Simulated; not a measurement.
Energy profile

The step: CH₃AlF₂ ([CH3][Al]([F])[F]) + CH₄ → C₂H₆AlF ([CH3][Al]([CH3])[F]) + HF (still joined by a long Al–F bond); bonds formed: Al1–C6, F2–H5; bonds broken: H5–C6; bonds weakened to dative contacts: Al1–F2 (atoms numbered as in the saddle structure below).

```xyz
12
angstrom
Al -0.6493 -0.1992 0.0759
F -0.1732 -1.3476 -1.4200
C 0.1528 -0.8284 1.7205
F -2.2942 -0.0261 -0.0312
H 0.1709 -0.3944 -1.6250
C 0.3350 1.1531 -1.0980
H 0.0274 -0.1010 2.5282
H 1.2249 -1.0135 1.6092
H -0.3131 -1.7597 2.0557
H -0.3843 1.9767 -1.1479
H 0.6928 1.0610 -2.1365
H 1.2101 1.4791 -0.5306
```

Electronic energies by CCSD(T) at an estimated basis limit (MP2 extrapolated from triple and quadruple zeta, plus CCSD(T) − MP2 in triple zeta), on PBE0-D4/def2-TZVP structures; C₂H₇AlF₂, closed shell; no counterpoise correction. Program: an electronic-structure code. Basis: def2-TZVPP and def2-QZVPP. Cores are frozen in the correlated methods. Extrapolation: Hartree–Fock as exp(−7.88 √X), correlation as X^−2.97.

(1) Give the profile in eV, counted from the separated reactants. (To be estimated.)

T1 diagnostic: at most 0.013.

## Answers

(1) By the calculation:
```json
{"point": "separated: CH₃AlF₂ (linked as [CH3][Al]([F])[F]; Al1, F2, C3, F4, H7, H8, H9; singlet) + CH₄ (H5, C6, H10, H11, H12; singlet)", "eV": "0.000"}
{"point": "start structure", "eV": "-0.153"}
{"point": "saddle", "eV": "1.805"}
{"point": "end structure", "eV": "1.467"}
{"point": "separated: C₂H₆AlF (linked as [CH3][Al]([CH3])[F]; Al1, C3, F4, C6, H7, H8, H9, H10, H11, H12; singlet) + HF (F2, H5; singlet)", "eV": "1.991"}
```

For scale, one of the runs: CCSD(T)/def2-TZVPP, 264 basis functions, launched by `dft run in.yaml --threads 8 --pin off --events-out ev --progress --plain --max-ram 19148MiB`. The run took 33 s on 8 CPU threads of an Intel Xeon Platinum 8559C (shared host), with 6.7 GiB of host memory at its peak.
